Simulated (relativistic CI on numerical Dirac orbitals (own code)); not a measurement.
## One change at a time: Cf⁶⁴⁺

Base calculation: Dirac-Coulomb-Breit CI, KLI orbitals optimised for each configuration, QED by a radiative potential, unscaled Slater integrals.

Configurations in the expansion (outside the closed core [Ar] 3d10): 4s²4p⁴, 4s²4p³4d, 4s4p⁵, 4p⁶, 4s²4p³4f, 4s4p⁴4d, 4s4p⁴4f, 4s²4p²4d4f, 4s4p³4d², 4p⁵4d, 4p⁵4f, 4p⁴4d², 4p³4d³, 4p³4d²4f. Double excitations out of closed p, d and f shells are left out; levels of such configurations are missing from the list, as are those of other unlisted configurations, and high levels can miss mixing partners.

The lowest level and the first level of each name with at least 55 % of one term (blank where a level has no safe partner in the second run):

```tsv
Level	Base (eV)	Shift (eV)
4s²4p⁴ ³P2	0.000	0.000
4s²4p⁴ ¹S0	14.965	-0.001
4s²4p³4d ³P°0	245.092	+0.230
4s²4p⁴ ³P1	432.192	+0.001
4s²4p⁴ ¹D2	438.520	+0.004
4s4p⁵ ³P°2	603.783	+0.061
4s²4p³4f ³D1	619.515	+1.891
4s²4p³4d ³G°5	762.923	+0.232
4s4p⁴4d ³D1	866.892	+0.278
```

At this charge energies of transitions that change n are usually good to better than 1 %, and those within a shell (Δn = 0) to a few per cent.

(1) One thing was changed in a second run, which moved the levels as shown. Which?
A. non-relativistic limit
B. only the first 3 configurations
C. QED terms removed
D. configuration mixing switched off
E. Breit term removed
F. P86 correlation estimate

Results:

(1) F. P86 correlation estimate. A correlation estimate moves all levels of a configuration together before mixing; mixed levels move by a weighted share.

LS names give the leading component of a level, which can be under half, so a name can repeat, a term be missing and a line seem to break the LS rules.

Two timed runs behind this took 4.2 s of wall time each, on one thread of Arm Neoverse N1. The hosts were shared with other jobs, which can slow a run.
